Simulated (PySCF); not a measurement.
CH2Cl, charge +1, singlet, geometry from GFN2-xTB (a state made from the parent by changing its charge); CAMB3LYP/aug-cc-pVDZ (PySCF).

Input for PySCF:
```python
from pyscf import gto, scf, dft

mol = gto.Mole()
mol.atom = '''
    C    -1.02179729    0.00441857   -0.05802083
    Cl    0.54796997   -0.00236959    0.03111544
    H    -1.58802518    0.94412265   -0.09525762
    H    -1.59668052   -0.93035099   -0.08557986
'''
mol.basis = 'aug-cc-pvdz'
mol.charge = 1
mol.verbose = 5
mol.build()

mf = dft.RKS(mol)
mf.xc = 'camb3lyp'
mf.grids.level = 5
mf.kernel()
```

What the program printed (banner, timings and long lists left out):

```
PySCF version 2.14.0

[INPUT] verbose = 5
[INPUT] max_memory = 4000
[INPUT] num. atoms = 4
[INPUT] num. electrons = 24
[INPUT] charge = 1
[INPUT] spin (= nelec alpha-beta = 2S) = 0
[INPUT] symmetry False subgroup None
[INPUT] Mole.unit = angstrom
[INPUT] Symbol           X                Y                Z      unit          X                Y                Z       unit  Magmom
[...]
[INPUT] ---------------- BASIS SET ----------------
[INPUT] l, kappa, [nprim/nctr], expnt,             c_1 c_2 ...
[INPUT] H
[...]
                                1.962             0.137977
                                0.4446            0.478148
[...]
[INPUT] C
[...]
                                1000              0.005329 -0.001154
                                228               0.027077 -0.005725
                                64.71             0.101718 -0.023312
                                21.06             0.27474 -0.063955
                                7.495             0.448564 -0.149981
                                2.797             0.285074 -0.127262
                                0.5215            0.015204 0.544529
[...]
                                2.002             0.20948
                                0.5456            0.508557
[...]
[INPUT] Cl
[...]
                                19170             0.00187095 -0.000521836 0.000158298
                                4363              0.00970827 -0.00276513 0.000833639
                                1236              0.0393153 -0.0111537 0.0033988
                                403.6             0.125932 -0.0385919 0.0116738
                                145.7             0.299341 -0.0994848 0.0309622
                                56.81             0.421886 -0.201392 0.0629533
                                23.23             0.237201 -0.130313 0.0460257
                                6.644             0.0191531 0.509443 -0.219312
                                2.575             -0.00334792 0.610725 -0.408773
                                0.5371            0.000929883 0.0421549 0.638465
[...]
                                98.33             0.0398332 -0.0107796
                                31.04             0.164655 -0.0470075
                                11.19             0.387322 -0.11103
                                4.249             0.457072 -0.153275
                                1.624             0.151636 0.0894609
                                0.5322            0.00181615 0.579444
[...]
nuclear repulsion = 48.0859612546249
number of shells = 26
number of NR pGTOs = 107
number of NR cGTOs = 68
basis = aug-cc-pvdz
ecp = {}

******** <class 'pyscf.dft.rks.RKS'> ********
method = RKS
initial guess = minao
damping factor = 0
level_shift factor = 0
DIIS = <class 'pyscf.scf.diis.CDIIS'>
diis_start_cycle = 1
diis_space = 8
diis_damp = 0
SCF conv_tol = 1e-09
SCF conv_tol_grad = None
SCF max_cycles = 50
direct_scf = True
direct_scf_tol = 1e-13
XC library pyscf.dft.libxc version 7.1.2
    S. Lehtola, C. Steigemann, M. J. T. Oliveira, and M. A. L. Marques,  SoftwareX 7, 1–5 (2018)
XC functionals = camb3lyp
    T. Yanai, D. P. Tew, and N. C. Handy,  Chem. Phys. Lett. 393, 51 (2004)
radial grids:
    Treutler-Ahlrichs [JCP 102, 346 (1995); DOI:10.1063/1.469408] (M4) radial grids

becke partition: Becke, JCP 88, 2547 (1988); DOI:10.1063/1.454033
pruning grids: <function nwchem_prune>
grids dens level: 5
symmetrized grids: False
atomic radii adjust function: <function treutler_atomic_radii_adjust>
small_rho_cutoff = 0
Set gradient conv threshold to 3.16228e-05
Initial guess from minao.
atom C rad-grids = 105, ang-grids = [ 50  50  50  50  50  50  50  50  50  50  50  50  50  50  50  50  50  50
  50  50  50  50  50  50  50  50  50  50  50  50  50  50  86  86  86  86
  86  86  86  86  86  86  86  86  86 590 590 590 590 590 590 590 590 590
 770 770 770 770 770 770 770 770 770 770 770 770 770 770 770 770 770 770
 770 770 770 770 770 770 770 770 770 590 590 590 590 590 590 590 590 590
 590 590 590 590 590 590 590 590 590 590 590 590 590 590 590]
atom Cl rad-grids = 110, ang-grids = [ 50  50  50  50  50  50  50  50  50  50  50  50  50  50  50  50  50  50
  50  50  50  50  50  50  50  50  50  50  50  50  50  50  86  86  86  86
  86  86  86  86  86  86  86  86  86  86  86  86  86  86 590 590 590 590
 590 590 590 590 590 590 590 590 590 770 770 770 770 770 770 770 770 770
 770 770 770 770 770 770 770 770 770 770 770 770 770 770 770 770 590 590
 590 590 590 590 590 590 590 590 590 590 590 590 590 590 590 590 590 590
 590 590]
atom H rad-grids = 70, ang-grids = [ 50  50  50  50  50  50  50  50  50  50  50  50  50  50  50  50  50  50
  50  50  50  86  86  86  86  86 434 434 434 434 434 434 434 590 590 590
 590 590 590 590 590 590 590 590 590 590 590 590 590 590 590 590 434 434
 434 434 434 434 434 434 434 434 434 434 434 434 434 434 434 434]
tot_boxes 1296, boxes in each direction [10 10  7]
Padding 6 grids
tot grids = 133112
nelec by numeric integration = 24.99782318541221
E1 = -781.854511824245  E2 = 234.1012440108292  Ecoul = 268.46196791541394  Exc = -34.36072390458476
init E= -499.667306558791
cond(S) = 9668.241722301445
[...]
  mo_energy =
[-1.01670268e+02 -1.03572457e+01 -9.61022856e+00 -7.36554203e+00
 -7.36182545e+00 -7.36179611e+00 -1.14140576e+00 -7.84796764e-01
 -5.37355394e-01 -5.20772208e-01 -4.60970324e-01 -3.51726192e-01
 -1.48123111e-01  6.81760916e-03  3.06161665e-02  3.47249087e-02
  7.82645218e-02  8.47086053e-02  1.16705082e-01  1.17316294e-01
  1.25844197e-01  1.39875179e-01  1.57688745e-01  1.64774585e-01
  2.06498104e-01  2.25188044e-01  2.51189710e-01  3.34274045e-01
  3.45822964e-01  3.63957148e-01  3.72781433e-01  3.98699177e-01
  4.40395468e-01  4.46928571e-01  4.56178355e-01  5.10956196e-01
  5.13722262e-01  5.69278789e-01  5.89478498e-01  5.95601462e-01
  6.07713789e-01  6.21870786e-01  7.12977738e-01  8.01218806e-01
  8.35620841e-01  8.42041330e-01  8.72551676e-01  9.96139887e-01
[...]
  9.75042544e-01  1.00192222e+00  1.11855333e+00  1.17249817e+00
  1.24002226e+00  1.25053991e+00  1.43301203e+00  1.46423951e+00
  1.52680448e+00  1.62623730e+00  1.73201349e+00  1.77492936e+00
  1.78095037e+00  2.04094729e+00  2.30588204e+00  2.33642687e+00]
nelec by numeric integration = 23.999999997265316
E1 = -774.6877074364445  E2 = 227.48960132983788  Ecoul = 261.53708895169615  Exc = -34.04748762185827
cycle= 6 E= -499.112144851982  delta_E= -5.45e-07  |g|= 0.000323  |ddm|= 0.00222
[...]
  mo_energy =
[-1.01970692e+02 -1.06885629e+01 -9.88685144e+00 -7.64911040e+00
 -7.64538583e+00 -7.63707810e+00 -1.31619696e+00 -1.02860281e+00
 -8.51946247e-01 -8.38104658e-01 -7.51161110e-01 -6.68959028e-01
 -3.64239724e-01 -1.65824550e-01 -1.40074469e-01 -1.16708246e-01
 -9.13208067e-02 -9.11283233e-02 -5.24296529e-02 -3.81109456e-02
 -3.71767858e-02 -2.90156960e-02 -1.83023044e-02 -1.45007480e-02
  6.30729716e-03  1.89683981e-02  5.42612303e-02  1.15861577e-01
  1.18861873e-01  1.49958330e-01  1.54785927e-01  1.98455935e-01
  2.18863258e-01  2.40725717e-01  2.52060024e-01  3.00355347e-01
  3.12394688e-01  3.54679720e-01  3.69735678e-01  3.71582401e-01
  3.87915246e-01  3.96109597e-01  4.63795760e-01  5.83046601e-01
  6.02255931e-01  6.06820424e-01  6.38565744e-01  7.62089599e-01
  8.96988780e-01  8.99840305e-01  9.02407606e-01  9.18521374e-01
  9.75029030e-01  1.00191057e+00  1.11857738e+00  1.17249782e+00
  1.24004621e+00  1.25055961e+00  1.43302225e+00  1.46427327e+00
  1.52681585e+00  1.62626888e+00  1.73203648e+00  1.77495320e+00
  1.78097221e+00  2.04098327e+00  2.30591297e+00  2.33645010e+00]
nelec by numeric integration = 23.99999999726661
E1 = -774.6881490582587  E2 = 227.490042914454  Ecoul = 261.5375282520399  Exc = -34.047485337585925
cycle= 7 E= -499.11214488918  delta_E= -3.72e-08  |g|= 9e-05  |ddm|= 0.000403
[...]
  mo_energy =
[-1.01970727e+02 -1.06885572e+01 -9.88687989e+00 -7.64913906e+00
 -7.64541688e+00 -7.63710595e+00 -1.31620142e+00 -1.02860132e+00
 -8.51936009e-01 -8.38111187e-01 -7.51171694e-01 -6.68970477e-01
 -3.64238981e-01 -1.65824267e-01 -1.40079343e-01 -1.16704820e-01
 -9.13208180e-02 -9.11292265e-02 -5.24274331e-02 -3.81143657e-02
 -3.71806209e-02 -2.90199252e-02 -1.82988715e-02 -1.44989224e-02
  6.30673127e-03  1.89702089e-02  5.42578334e-02  1.15860935e-01
  1.18856444e-01  1.49955880e-01  1.54785912e-01  1.98457347e-01
  2.18865308e-01  2.40729232e-01  2.52065250e-01  3.00359494e-01
  3.12400040e-01  3.54679199e-01  3.69731035e-01  3.71583648e-01
  3.87912534e-01  3.96111644e-01  4.63802045e-01  5.83034433e-01
  6.02245227e-01  6.06815620e-01  6.38567670e-01  7.62092887e-01
  8.96984438e-01  8.99831706e-01  9.02395212e-01  9.18510543e-01
  9.75027271e-01  1.00190134e+00  1.11858653e+00  1.17249959e+00
  1.24005550e+00  1.25056531e+00  1.43302810e+00  1.46428662e+00
  1.52682267e+00  1.62628153e+00  1.73205098e+00  1.77496580e+00
  1.78097212e+00  2.04099572e+00  2.30592527e+00  2.33646206e+00]
nelec by numeric integration = 23.999999997266713
E1 = -774.6883073538318  E2 = 227.4902012069773  Ecoul = 261.5376932769824  Exc = -34.0474920700051
cycle= 8 E= -499.11214489223  delta_E= -3.05e-09  |g|= 1.5e-05  |ddm|= 0.000134
[...]
  mo_energy =
[-1.01970730e+02 -1.06885494e+01 -9.88688136e+00 -7.64914005e+00
 -7.64541902e+00 -7.63710737e+00 -1.31620152e+00 -1.02859970e+00
 -8.51934488e-01 -8.38109620e-01 -7.51172196e-01 -6.68970970e-01
 -3.64237463e-01 -1.65823714e-01 -1.40079327e-01 -1.16704711e-01
 -9.13209228e-02 -9.11288652e-02 -5.24274290e-02 -3.81146108e-02
 -3.71809255e-02 -2.90203352e-02 -1.82987186e-02 -1.44989956e-02
  6.30674481e-03  1.89702773e-02  5.42576867e-02  1.15861213e-01
  1.18855952e-01  1.49955486e-01  1.54785727e-01  1.98457809e-01
  2.18865915e-01  2.40729102e-01  2.52065635e-01  3.00359839e-01
  3.12400120e-01  3.54679292e-01  3.69730955e-01  3.71583556e-01
  3.87912987e-01  3.96112013e-01  4.63803475e-01  5.83035423e-01
  6.02244849e-01  6.06815606e-01  6.38568594e-01  7.62093954e-01
  8.96984896e-01  8.99831784e-01  9.02394304e-01  9.18509760e-01
  9.75026912e-01  1.00190207e+00  1.11858787e+00  1.17249979e+00
  1.24005695e+00  1.25056636e+00  1.43302882e+00  1.46428676e+00
  1.52682367e+00  1.62628254e+00  1.73205239e+00  1.77496678e+00
  1.78097296e+00  2.04099621e+00  2.30592677e+00  2.33646290e+00]
nelec by numeric integration = 23.999999997266784
E1 = -774.6882944573872  E2 = 227.49018831041383  Ecoul = 261.53767824720825  Exc = -34.04748993679443
cycle= 9 E= -499.112144892349  delta_E= -1.19e-10  |g|= 3.54e-06  |ddm|= 3.21e-05
[...]
  mo_energy =
[-1.01970732e+02 -1.06885476e+01 -9.88688302e+00 -7.64914164e+00
 -7.64542080e+00 -7.63710905e+00 -1.31620172e+00 -1.02859913e+00
 -8.51933527e-01 -8.38109579e-01 -7.51172576e-01 -6.68971474e-01
 -3.64236996e-01 -1.65823515e-01 -1.40079399e-01 -1.16704383e-01
 -9.13207633e-02 -9.11287243e-02 -5.24270549e-02 -3.81145954e-02
 -3.71810560e-02 -2.90204210e-02 -1.82983783e-02 -1.44987250e-02
  6.30681631e-03  1.89705178e-02  5.42575883e-02  1.15861425e-01
  1.18855704e-01  1.49955421e-01  1.54785956e-01  1.98458022e-01
  2.18866263e-01  2.40729418e-01  2.52066160e-01  3.00360318e-01
  3.12400533e-01  3.54679413e-01  3.69730902e-01  3.71583774e-01
  3.87913019e-01  3.96112294e-01  4.63804211e-01  5.83035001e-01
  6.02244401e-01  6.06815428e-01  6.38569012e-01  7.62094364e-01
  8.96984763e-01  8.99831514e-01  9.02393632e-01  9.18509206e-01
  9.75026983e-01  1.00190174e+00  1.11858874e+00  1.17250007e+00
  1.24005786e+00  1.25056708e+00  1.43302946e+00  1.46428786e+00
  1.52682436e+00  1.62628366e+00  1.73205357e+00  1.77496784e+00
  1.78097333e+00  2.04099734e+00  2.30592792e+00  2.33646394e+00]
nelec by numeric integration = 23.999999997266798
E1 = -774.688309742618  E2 = 227.49020359564145  Ecoul = 261.53769409750424  Exc = -34.0474905018628
Extra cycle  E= -499.112144892352  delta_E= -3.18e-12  |g|= 3.16e-06  |ddm|= 8.28e-06
converged SCF energy = -499.112144892352
```
